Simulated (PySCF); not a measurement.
**La(MeCOO)3 at several levels of theory**

Computed with PySCF 2.14.0 (density fitting, no spin-orbit coupling) at the geometry relaxed with B3LYP:

```xyz
22
La(MeCOO)3 (singlet)
La    0.0000    0.0000   -0.0005
O     2.2176    0.0000    1.0861
O     2.2158    0.0000   -1.1187
C     2.8539    0.0000   -0.0187
C     4.3603    0.0000   -0.0072
H     4.7628    0.0000   -1.0273
H     4.7169    0.8845    0.5429
H     4.7169   -0.8845    0.5429
O    -1.1088    1.9205    1.0861
O    -1.1079    1.9189   -1.1187
C    -1.4270    2.4716   -0.0187
C    -2.1801    3.7761   -0.0072
H    -2.3814    4.1247   -1.0273
H    -3.1245    3.6427    0.5429
H    -1.5925    4.5272    0.5429
O    -1.1088   -1.9205    1.0861
O    -1.1079   -1.9189   -1.1187
C    -1.4270   -2.4716   -0.0187
C    -2.1801   -3.7761   -0.0072
H    -2.3814   -4.1247   -1.0273
H    -1.5925   -4.5272    0.5429
H    -3.1244   -3.6427    0.5429
```

| level | basis | state | HOMO (eV) | gap (eV) | charge on La1 (e) | population of f-type functions on La1 (polarisation alone where 4f lies in the core) | dipole about the centre of mass (D) | largest force component (eV/Å) |
| --- | --- | --- | --- | --- | --- | --- | --- | --- |
| B3LYP | La lcecp-1-SVP with ECP46, O def2-SVP, C def2-SVP, H def2-SVP | singlet | -7.82 | 6.99 | 1.27 | 0.08 | 0.26 | 0.01 |
| BLYP | the same | singlet | -6.26 | 4.96 | 1.08 | 0.08 | 0.26 | 0.96 |
| PBE | the same | singlet | -6.40 | 4.99 | 1.12 | 0.08 | 0.28 | 0.67 |
| PBE0 | the same | singlet | -8.14 | 7.55 | 1.34 | 0.08 | 0.27 | 0.39 |

In the lcecp rows the 4f levels are missing from HOMO and gap, and the state counts the valence alone.

Charges are Mulliken's, which hang on the basis. The relaxation used the grid (50, 194), these runs (75, 302) or, all-electron (x2c bases, spin-free X2C Hamiltonian), (99, 590).

Question: What does BP86 with La lcecp-1-SVP with ECP46, O def2-SVP, C def2-SVP, H def2-SVP give here?

Answer: state singlet, HOMO (eV) -6.50, gap (eV) 5.06, charge on La1 (e) 1.15, population of f-type functions on La1 (polarisation alone where 4f lies in the core) 0.08, dipole about the centre of mass (D) 0.28, largest force component (eV/Å) 0.76. Time: 29 s on 4 threads of Arm Neoverse V1, on a shared host, from an already converged density.

In the first row's basis the gap widens with exact exchange: 5.0 to 5.1 eV for BLYP, PBE, BP86 (none); 7.0 to 7.5 eV for B3LYP, PBE0 (a fixed share).

No frequency check is given that shows the relaxed geometry to be a minimum.
